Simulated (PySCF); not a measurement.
H$_{2}$ISi, charge +1, singlet, geometry from GFN2-xTB (a state made from the parent by changing its charge) (core potentials on I). Base run: B3LYP/def2-SVP (PySCF).

Here is a job for PySCF.
```python
from pyscf import gto, scf, dft

mol = gto.Mole()
mol.atom = '''
    Si   -1.820006    0.046321   -0.023827
    I     0.575991   -0.014659    0.007541
    H    -2.491466    1.336256   -0.022969
    H    -2.555951   -1.207794   -0.043112
'''
mol.basis = 'def2-svp'
mol.ecp = {'I': 'def2-svp'}
mol.charge = 1
mol.spin = 0
mol.verbose = 4
mol.build()

mf = dft.RKS(mol)
mf.xc = 'b3lyp'
mf.kernel()
mf.analyze()
```

The base run was repeated with changes; each row names its change, and settings that it needs were set with it.

```csv
change,basis functions,E (Eh),HOMO (eV),HOMO-LUMO gap (eV)
base,54,-588.11335,-13.45,3.88
basis = x2c-SVPall; relativity = spin-free X2C; nucleus = Gaussian (with mol.nucmod = 'G'; without mol.ecp = {'I': 'def2-svp'}),64,-7405.81878,-13.43,3.89
basis = x2c-TZVPall; relativity = spin-free X2C; nucleus = Gaussian (with mol.nucmod = 'G'; without mol.ecp = {'I': 'def2-svp'}),109,-7406.70478,-13.47,4.00
basis = ANO-RCC-VDZP; relativity = none (without mol.ecp = {'I': 'def2-svp'}),71,-6967.93390,-14.24,4.25
basis = x2c-SVPall; relativity = spin-free X2C (without mol.ecp = {'I': 'def2-svp'}),64,-7405.99736,-13.43,3.89
basis = x2c-SVPall; relativity = none (without mol.ecp = {'I': 'def2-svp'}),64,-7017.86864,-14.30,4.25
basis = x2c-TZVPall; relativity = none (without mol.ecp = {'I': 'def2-svp'}),109,-7057.68275,-13.56,4.04
basis = x2c-TZVPall; relativity = spin-free X2C (without mol.ecp = {'I': 'def2-svp'}),109,-7406.90690,-13.47,4.00
basis = ANO-RCC-VDZP; relativity = spin-free X2C; nucleus = Gaussian (with mol.nucmod = 'G'; without mol.ecp = {'I': 'def2-svp'}),71,-7406.49661,-13.48,3.96
basis = ANO-RCC-VDZP; relativity = spin-free X2C (without mol.ecp = {'I': 'def2-svp'}),71,-7406.73524,-13.48,3.96
```

Totals shift with the method and basis; they matter in differences.

Basis sets contracted for a relativistic Hamiltonian are a mismatch without it, so the rows without relativity aren't non-relativistic limits. No row has spin-orbit coupling; sets with core potentials leave out the core electrons.
